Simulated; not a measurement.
Reactions of C$_{3}$H$_{7}$I, SMILES `CC(C)I`.

Calculated with an electronic-structure code (gas phase, PBE0-D4/def2-TZVP geometries, no zero-point term in ΔE). CCSD(T)/CBS adds triple-zeta CCSD(T) − MP2 to the extrapolated MP2 energy (def2 sets, frozen cores). This one scheme is used for every species, atoms too. No spin–orbit coupling; open shells (•) take unrestricted orbitals. Spin–orbit coupling would lower the free atoms: a little for C; strongly for I. Elements past krypton have def2 core potentials. Bonds to Br, I, In, Sn are less sure, by a few kJ/mol each and by 10 to 20 or more in all where they break to atoms, as the def2 sets lack core-valence functions. Scalar relativity is left out up to krypton. One conformer a species, not always the lowest.

Task: Order these by ΔE at CCSD(T)/CBS, lowest first. (Best estimate.)
A. `CC(C)I` + `[OH][SnH]([Cl])[Cl]` → `C[O][SnH]([Cl])[Cl]` + `CCI`
B. `CC(C)I` + `C[O][SnH]([SH])[Cl]` → `C[O][SnH]([Cl])[S]C` + `CCI`
C. `CC(C)I` → `CCI` + `[CH2]` (triplet)
D. `CC(C)I` → 3 C• + 7 H• + I•
E. `CC(C)I` → `C[CH]C`• + I•
F. `CC(C)I` + `[OH][In]([F])[SH]` → `C[O][In]([F])[SH]` + `CCI`
G. `CC(C)I` + HBr → `CC(C)Br` + HI
H. `CC(C)I` + H–F → `CC(F)I` + CH₄

Result: G (+9.3 kJ/mol), B (+23.7 kJ/mol), H (+47.6 kJ/mol), A (+64.6 kJ/mol), F (+73.7 kJ/mol), E (+284.2 kJ/mol), C (+445.2 kJ/mol), D (+4050.1 kJ/mol).

Largest T1 diagnostic: 0.016, for `C[O][In]([F])[SH]`.

Wall-clock times of runs on species here (2 to 13 atoms): PBE0-D4/def2-TZVP relaxation (16 runs), 0.76 s to 1.8 min each on 2 to 4 threads, plus one NVIDIA H100 GPU for one of the runs; PBE0-D4/def2-TZVP vibrational analysis (13 runs), 1.2 s to 3.1 min each on 2 to 4 threads. They ran on various AMD EPYC, Arm Neoverse and Intel Xeon processors (where recorded). Some hosts and some GPUs were shared, and the program was a development build.
